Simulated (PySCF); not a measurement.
Planning a shielding job on `CC[Si@@H](/C=C\C#N)CBr`.

Method: GIAO PBE0/pcSseg-1 NMR shielding, non-relativistic, gas phase (PySCF 2.14.0, density-fitted response routines). Geometry: GFN2-xTB. Work: shieldings, charges and field gradients, density fitting. A driver script takes a list of jobs; this job's settings line and coordinates (Å) are shown.

Command:
```bash
OMP_NUM_THREADS=1 python probes_run.py task.json out
```

Input:
```
{"job": {"kind": "nmr", "xc": "PBE0", "basis": "pcSseg-1"}, "charge": 0, "multiplicity": 1}
C      2.312455    -0.829684     0.143386
C      1.448267     0.378905     0.483404
Si     0.037225     0.632373    -0.764107
C     -0.995322    -0.943748    -0.977424
C     -1.626488    -1.577899     0.014849
C     -1.577561    -1.130614     1.349152
N     -1.539951    -0.763923     2.435930
C     -1.132381     1.996255    -0.107330
Br    -2.604490     2.221547    -1.368212
H      2.760774    -0.717841    -0.840766
H      3.112256    -0.948862     0.871227
H      1.716409    -1.739471     0.143523
H      1.038427     0.250882     1.486866
H      2.079088     1.268541     0.515342
H      0.507350     1.027984    -2.098982
H     -1.091420    -1.356629    -1.973191
H     -2.216308    -2.474098    -0.141999
H     -0.652540     2.967542    -0.027976
H     -1.585594     1.747989     0.848846
```

Hardware: Arm Neoverse N1, one thread, shared host with 64 logical CPUs at a one-minute load of 62. PySCF's memory limit was set to 1040 MB.

The basis has 234 functions.

What wall time should be expected on this hardware?

About 1.7 min. The SCF took 13 cycles.

Estimate the peak memory.

About 1.0 GiB. Peak memory is the resident size of the whole Python process, interpreter and libraries included.

The SCF part of the output:
```
coarse grid: 74664 points
cycle   1  E = -3151.8725896407  dE = -3.357e-01  |g| = 8.365e-01  |ddm| = 4.091e+00
cycle   2  E = -3151.7670226439  dE =  1.056e-01  |g| = 9.279e-01  |ddm| = 1.099e+00
cycle   3  E = -3151.8974513804  dE = -1.304e-01  |g| = 4.698e-01  |ddm| = 9.201e-01
cycle   4  E = -3151.9428254082  dE = -4.537e-02  |g| = 9.283e-02  |ddm| = 3.234e-01
cycle   5  E = -3151.9446419620  dE = -1.817e-03  |g| = 2.306e-02  |ddm| = 9.139e-02
cycle   6  E = -3151.9447638690  dE = -1.219e-04  |g| = 8.768e-03  |ddm| = 2.671e-02
cycle   7  E = -3151.9447832842  dE = -1.942e-05  |g| = 2.406e-03  |ddm| = 9.430e-03
cycle   8  E = -3151.9447846597  dE = -1.376e-06  |g| = 5.681e-04  |ddm| = 2.351e-03
final grid: 156960 points
cycle   9  E = -3151.9447290960  dE = -4.073e-08  |g| = 8.472e-04  |ddm| = 3.128e-03
cycle  10  E = -3151.9447286538  dE =  4.421e-07  |g| = 1.609e-03  |ddm| = 1.918e-03
cycle  11  E = -3151.9447292594  dE = -6.055e-07  |g| = 3.030e-04  |ddm| = 1.274e-03
cycle  12  E = -3151.9447292792  dE = -1.987e-08  |g| = 3.163e-05  |ddm| = 2.202e-04
cycle  13  E = -3151.9447292795  dE = -2.465e-10  |g| = 1.012e-05  |ddm| = 4.006e-05
converged SCF energy = -3151.9447292795
```

On the final grid dE counts from the start density on that grid.

The host was shared with other jobs, so the times are rough.
